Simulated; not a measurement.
H2BO, SMILES `[BH-]O` (charge -1, multiplicity 1).

Z-matrix (Å, degrees):
```
B
O 1 1.4092
H 2 0.9558 1 106.34
H 1 1.2456 2 106.06 3 -179.98
```
Charge -1, spin multiplicity 1.

Frozen-core energies in aug-cc-pVDZ from the program at a geometry from B3LYP-D3(BJ)/def2-TZVPD; the HF reference has <S^2> = 0.00 and the T1 diagnostic is 0.023.

```tsv
level	energy (Ha)
HF	-100.65821
MP2	-100.96449
CCSD	-100.98491
CCSD(T)	-100.99609
```

**Question.** Estimate the energies of CCSDT and CCSDT(Q), and give each level's difference from CCSDT(Q).

**Answer.** 
```tsv
level	energy (Ha)	difference from CCSDT(Q) (mHa)
MP2	-100.96449	33.35
CCSD	-100.98491	12.92
CCSD(T)	-100.99609	1.75
CCSDT	-100.99689	0.95
CCSDT(Q)	-100.99783	0.00
```
